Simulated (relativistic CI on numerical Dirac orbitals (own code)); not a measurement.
Ds40+: q coefficients and field-shift factors

Method of calculation: Dirac-Coulomb-Breit CI, KLI orbitals optimised for each configuration, derivatives by finite differences, unscaled Slater integrals, QED left out (own radial code, finite nucleus).

CI space (outside the closed core [Kr] 4d10 4f14 5s2): 5p⁶5d², 5p⁶5d5f, 5p⁵5d³, 5p⁶5f², 5p⁴5d⁴, 5p⁶5d6s, 5p⁶5f6s, 5p⁶5d6p. Levels of other configurations are missing.

With x = (α/α₀)² − 1 an excitation energy changes as ω = ω₀ + qx; K = 2q/ω₀ is the relative enhancement. Terms are leading LS components, so labels can repeat. The field-shift factor is F = δν/δ⟨r²⟩ for the transition from the lowest level.

Lowest level 5p⁶5d² ³F2.

```csv
Level,ω₀ (cm⁻¹),q (cm⁻¹),K,F (GHz/fm²)
5p⁶5d² ³P0,55500,5973,0.215,0.785
5p⁶5d² ³F3,289053,304500,2.11,93.2
5p⁶5d² ³P2,313818,304700,1.94,95
5p⁶5d² ³P1,323051,306100,1.89,94.6
5p⁶5d² ¹G4,327742,305700,1.87,96.9
5p⁶5d² ³F4,599382,608400,2.03,188
5p⁶5d² ¹D2,617139,610000,1.98,193
5p⁶5d² ¹S0,670274,608900,1.82,194
5p⁵5d³ ³D°2,1300105,88180,0.136,221
5p⁵5d³ ⁵D°1,1316697,97430,0.148,225
5p⁵5d³ ³P°0,1322851,87190,0.132,223
5p⁵5d³ ³F°3,1335645,86770,0.13,223
5p⁵5d³ ⁵F°3,1556526,386600,0.497,318
5p⁵5d³ ⁵S°2,1573454,388500,0.494,318
5p⁵5d³ ⁵G°4,1576983,388000,0.492,320
5p⁵5d³ ⁵D°2,1590489,393500,0.495,320
5p⁵5d³ ⁵D°1,1593552,388600,0.488,315
5p⁵5d³ ⁵D°0,1602057,387500,0.484,318
5p⁵5d³ ³G°5,1603871,388600,0.485,323
5p⁵5d³ ³G°3,1604486,389900,0.486,321
5p⁵5d³ ³F°4,1605083,386700,0.482,321
5p⁵5d³ ³H°6,1609688,383800,0.477,323
5p⁵5d³ ³G°4,1629207,387300,0.475,323
```

At this charge energies of transitions that change n are usually good to better than 1 %, and those within a shell (Δn = 0) to a few per cent. Terms inside the open d or f shell come out 10 to 20 % too wide with unscaled integrals.
